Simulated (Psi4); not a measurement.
C₃H₁₂GaN, charge +1, doublet, geometry from GFN2-xTB (such geometries of metal compounds can be far from the true shape) (a state made from the parent by changing its charge; the spin is typed, not shown lowest); M06-2X/def2-SV(P) in Psi4 1.11.

Psi4 was given this input:
```
memory 2 GB

molecule {
1 2
Ga   -0.12761066    0.06791887    0.10556535
C     0.09846380    2.11743806   -0.15772652
H     1.10663827    2.40200402    0.14550095
H    -0.63499817    2.62854333    0.46604024
H    -0.07419232    2.35843155   -1.20721581
C     0.47057043   -0.72886457    1.93691320
H     1.45108753   -0.32414651    2.18851695
H     0.50517334   -1.81505422    1.84998325
H    -0.26012447   -0.43625862    2.69065837
C    -1.80663314   -0.82594036   -0.74716333
H    -2.68370503   -0.51417658   -0.18039539
H    -1.69083510   -1.90863866   -0.69301676
H    -1.89089646   -0.49196369   -1.78154306
N     1.47170395   -0.69824946   -1.22470485
H     1.51099486   -1.71946812   -1.23639879
H     2.39805141   -0.37325413   -0.94028634
H     1.34240269   -0.39955609   -2.19357585
}

set {
  basis def2-sv(p)
  reference uks
  basis_guess sto-3g
}

energy('m06-2x')
print_variables()
```

It wrote (shortened):

```
  //>>>>>>>>>>>>>>>>>>>>>>>>>>>>>>>>>>>//
  //      Guess SCF, STO-3G Basis      //
  //<<<<<<<<<<<<<<<<<<<<<<<<<<<<<<<<<<<//

   => Loading Basis Set <=

    Name: STO-3G
    Role: ORBITAL
    Keyword: BASIS

         ---------------------------------------------------------
                           SCF Castup computation
         ---------------------------------------------------------
                                   SCF
               by Justin Turney, Rob Parrish, Andy Simmonett
                          and Daniel G. A. Smith
                              UKS Reference
         ---------------------------------------------------------

  ==> Geometry <==

    Molecular point group: c1
    Full point group: C1

    Geometry (in Angstrom), charge = 1, multiplicity = 2:

       Center              X                  Y                   Z               Mass
    ------------   -----------------  -----------------  -----------------  -----------------
         GA          -0.112724664236     0.059850612975     0.093261438996    68.925573500000
         C            0.113349795764     2.109369802975    -0.170030431004    12.000000000000
         H            1.121524265764     2.393935762975     0.133197038996     1.007825032230
         H           -0.620112174236     2.620475072975     0.453736328996     1.007825032230
         H           -0.059306324236     2.350363292975    -1.219519721004     1.007825032230
         C            0.485456425764    -0.736932827025     1.924609288996    12.000000000000
         H            1.465973525764    -0.332214767025     2.176213038996     1.007825032230
         H            0.520059335764    -1.823122477025     1.837679338996     1.007825032230
         H           -0.245238474236    -0.444326877025     2.678354458996     1.007825032230
         C           -1.791747144236    -0.834008617025    -0.759467241004    12.000000000000
         H           -2.668819034236    -0.522244837025    -0.192699301004     1.007825032230
         H           -1.675949104236    -1.916706917025    -0.705320671004     1.007825032230
         H           -1.876010464236    -0.500031947025    -1.793846971004     1.007825032230
         N            1.486589945764    -0.706317717025    -1.237008761004    14.003074004430
         H            1.525880855764    -1.727536377025    -1.248702701004     1.007825032230
         H            2.412937405764    -0.381322387025    -0.952590251004     1.007825032230
         H            1.357288685764    -0.407624347025    -2.205879761004     1.007825032230

  Running in c1 symmetry.

  Rotational constants: A =      0.08354  B =      0.08249  C =      0.08024 [cm^-1]
  Rotational constants: A =   2504.46536  B =   2473.01981  C =   2405.40086 [MHz]
  Nuclear repulsion =  382.480306884664287

  Charge       = 1
  Multiplicity = 2
  Electrons    = 67
  Nalpha       = 34
  Nbeta        = 33

  ==> Algorithm <==

  SCF Algorithm Type is DF.
  DIIS enabled.
  MOM disabled.
  Fractional occupation disabled.
  Guess Type is SAD.
  Energy threshold   = 1.00e-06
  Density threshold  = 1.00e-06
  Integral threshold = 1.00e-12

  ==> Primary Basis <==

  Basis Set: STO-3G
    Blend: STO-3G
    Number of shells: 32
    Number of basis functions: 50
    Number of Cartesian functions: 51
    Spherical Harmonics?: true
    Max angular momentum: 2

  ==> DFT Potential <==

   => LibXC <=

    Version 7.1.2
    S. Lehtola, C. Steigemann, M. J. T. Oliveira, and M. A. L. Marques,  SoftwareX 7, 1–5 (2018) (10.1016/j.softx.2017.11.002)

   => Composite Functional: M06-2X <=

    Hybrid M06-2X Meta-GGA XC Functional  (10.1007/s00214-007-0310-x)
    Y. Zhao and D. G. Truhlar,  Theor. Chem. Acc., 120, 215, 2008

    Deriv               =              1
    GGA                 =           TRUE
    Meta                =           TRUE

    Exchange Hybrid     =           TRUE
    MP2 Hybrid          =          FALSE

   => Exchange Functionals <=

    1.0000   XC_HYB_MGGA_X_M06_2X

   => Exact (HF) Exchange <=

    0.5400               HF

   => Correlation Functionals <=

    1.0000   XC_MGGA_C_M06_2X

   => LibXC Density Thresholds  <==

    XC_MGGA_C_M06_2X:  1.00E-12
    XC_HYB_MGGA_X_M06_2X:  1.00E-15

   => Molecular Quadrature <=

    Radial Scheme          =       TREUTLER
    Pruning Scheme         =           NONE
    Nuclear Scheme         =       TREUTLER

    Blocking Scheme        =         OCTREE
    BS radius alpha        =              1
    Pruning alpha          =              1
    Radial Points          =             75
    Spherical Points       =            302
    Total Points           =         361724
    Total Blocks           =           2664
    Max Points             =            256
    Max Functions          =             47
    Weights Tolerance      =       1.00E-15

   => Loading Basis Set <=

    Name: (STO-3G AUX)
    Role: JKFIT
    Keyword: DF_BASIS_SCF

  ==> Integral Setup <==

  SCF_SUBTYPE=INCORE selected. In-core MEM_DF algorithm will be used.
  Using in-core AOs.

  ==> MemDFJK: Density-Fitted J/K Matrices <==

    J tasked:                   Yes
    K tasked:                   Yes
    wK tasked:                   No
    Algorithm:                 Core
    Schwarz Cutoff:           1E-12
    Mask sparsity (%):       2.0800
    Fitting Condition:        1E-10

   => Auxiliary Basis Set <=

  Basis Set: (STO-3G AUX)
    Blend: DEF2-UNIVERSAL-JKFIT
    Number of shells: 232
    Number of basis functions: 784
    Number of Cartesian functions: 971
    Spherical Harmonics?: true
    Max angular momentum: 5

  Minimum eigenvalue in the overlap matrix is 2.3681704541E-01.
  Reciprocal condition number of the overlap matrix is 9.9831922354E-02.
    Using symmetric orthogonalization.

  ==> Pre-Iterations <==

  SCF Guess: Superposition of Atomic Densities via on-the-fly atomic UHF (no occupation information).

   -------------------------
    Irrep   Nso     Nmo
   -------------------------
[...]
  @DF-UKS Final Energy: -2076.23493031643102
    Total Energy =                      -2076.2349303164310186
[...]

   => LibXC Density Thresholds  <==

    XC_MGGA_C_M06_2X:  1.00E-12
    XC_HYB_MGGA_X_M06_2X:  1.00E-15

   => Molecular Quadrature <=

    Radial Scheme          =       TREUTLER
    Pruning Scheme         =           NONE
    Nuclear Scheme         =       TREUTLER

    Blocking Scheme        =         OCTREE
    BS radius alpha        =              1
    Pruning alpha          =              1
    Radial Points          =             75
    Spherical Points       =            302
    Total Points           =         363920
    Total Blocks           =           2674
    Max Points             =            256
    Max Functions          =            109
    Weights Tolerance      =       1.00E-15

   => Loading Basis Set <=

    Name: (DEF2-SV(P) AUX)
    Role: JKFIT
    Keyword: DF_BASIS_SCF

  Computing basis projection from STO-3G to DEF2-SV(P)

  ==> Integral Setup <==

  SCF_SUBTYPE=INCORE selected. In-core MEM_DF algorithm will be used.
  Using in-core AOs.

  ==> MemDFJK: Density-Fitted J/K Matrices <==

    J tasked:                   Yes
    K tasked:                   Yes
    wK tasked:                   No
    Algorithm:                 Core
    Schwarz Cutoff:           1E-12
    Mask sparsity (%):       0.5899
    Fitting Condition:        1E-10

   => Auxiliary Basis Set <=

  Basis Set: (DEF2-SV(P) AUX)
    Blend: DEF2-UNIVERSAL-JKFIT
    Number of shells: 232
    Number of basis functions: 784
    Number of Cartesian functions: 971
    Spherical Harmonics?: true
    Max angular momentum: 5

  Minimum eigenvalue in the overlap matrix is 1.1582836885E-02.
  Reciprocal condition number of the overlap matrix is 2.0830262974E-03.
    Using symmetric orthogonalization.

  ==> Pre-Iterations <==

  SCF Guess: Orbitals guess was supplied from a previous computation.

   -------------------------
    Irrep   Nso     Nmo
   -------------------------
     A        112     112
   -------------------------
    Total     112     112
   -------------------------

  ==> Iterations <==

                           Total Energy        Delta E     RMS |[F,P]|

   @DF-UKS iter   0: -2098.39167539702203   -2.09839e+03   2.11315e-02
   @DF-UKS iter   1: -2099.53363069559009   -1.14196e+00   1.50567e-02 ADIIS/DIIS
   @DF-UKS iter   2: -2099.76231989265534   -2.28689e-01   1.43378e-02 ADIIS/DIIS
   @DF-UKS iter   3: -2100.33215436942919   -5.69834e-01   1.04267e-03 ADIIS/DIIS
   @DF-UKS iter   4: -2100.34196365903472   -9.80929e-03   3.93808e-04 ADIIS/DIIS
   @DF-UKS iter   5: -2100.34324585910554   -1.28220e-03   1.86211e-04 ADIIS/DIIS
   @DF-UKS iter   6: -2100.34352540072678   -2.79542e-04   4.19110e-05 DIIS
   @DF-UKS iter   7: -2100.34354422223350   -1.88215e-05   1.90437e-05 DIIS
   @DF-UKS iter   8: -2100.34354890367149   -4.68144e-06   9.36074e-06 DIIS
   @DF-UKS iter   9: -2100.34355029750986   -1.39384e-06   5.00840e-06 DIIS
   @DF-UKS iter  10: -2100.34355062896338   -3.31454e-07   1.63913e-06 DIIS
   @DF-UKS iter  11: -2100.34355078263025   -1.53667e-07   1.69575e-06 DIIS
   @DF-UKS iter  12: -2100.34355094517741   -1.62547e-07   1.52201e-06 DIIS
   @DF-UKS iter  13: -2100.34355137766306   -4.32486e-07   1.23026e-06 DIIS
   @DF-UKS iter  14: -2100.34355191774466   -5.40082e-07   6.25098e-07 DIIS
  Energy and wave function converged.

  ==> Post-Iterations <==

   Electrons on quadrature grid:
      Nalpha   =   33.9999620339 ; deviation = -3.797e-05
      Nbeta    =   32.9999610377 ; deviation = -3.896e-05
      Ntotal   =   66.9999230716 ; deviation = -7.693e-05

   @Spin Contamination Metric:   1.714750216E-02
   @S^2 Expected:                7.500000000E-01
   @S^2 Observed:                7.671475022E-01
   @S   Expected:                5.000000000E-01
   @S   Observed:                5.000000000E-01

    Orbital Energies [Eh]
    ---------------------

    Alpha Occupied:

[...]
      34A     -0.469696

    Alpha Virtual:

[...]
    Beta Occupied:

[...]
    Beta Virtual:

[...]
     112A      2.458718

    Final Occupation by Irrep:
              A
    DOCC [    33 ]
    SOCC [     1 ]
    NA   [    34 ]
    NB   [    33 ]

  @DF-UKS Final Energy: -2100.34355191774466

   => Energetics <=

    Nuclear Repulsion Energy =            382.4803068846642873
    One-Electron Energy =               -3668.9271573210799033
    Two-Electron Energy =                1234.6627890017755362
    DFT Exchange-Correlation Energy =     -48.5594904831044829
    Empirical Dispersion Energy =           0.0000000000000000
    VV10 Nonlocal Energy =                  0.0000000000000000
    Total Energy =                      -2100.3435519177451170

  UHF NO Occupations:
  HONO-2 :   32  A 1.9998261
  HONO-1 :   33  A 1.9922772
  HONO-0 :   34  A 1.0000000
  LUNO+0 :   35  A 0.0077228
  LUNO+1 :   36  A 0.0001739
  LUNO+2 :   37  A 0.0001631
  LUNO+3 :   38  A 0.0001360

Computation Completed

Properties will be evaluated at   0.000000,   0.000000,   0.000000 [a0]

Properties computed using the SCF density matrix

 Multipole Moments:

 ------------------------------------------------------------------------------------
     Multipole            Electronic (a.u.)      Nuclear  (a.u.)        Total (a.u.)
 ------------------------------------------------------------------------------------

 L = 1.  Multiply by 2.5417464519 to convert [e a0] to [Debye]
 Dipole X            :         -1.0790199            1.9128715            0.8338516
 Dipole Y            :         -0.3488187           -1.0367825           -1.3856012
 Dipole Z            :          0.9442250           -1.5810700           -0.6368450
 Magnitude           :                                                    1.7380364

 ------------------------------------------------------------------------------------

  Variable Map:
  ----------------------------------------------------------------------------
[...]
  Array Variable Map:
  ----------------------------------------------------------------------------
[...]
[...]
```
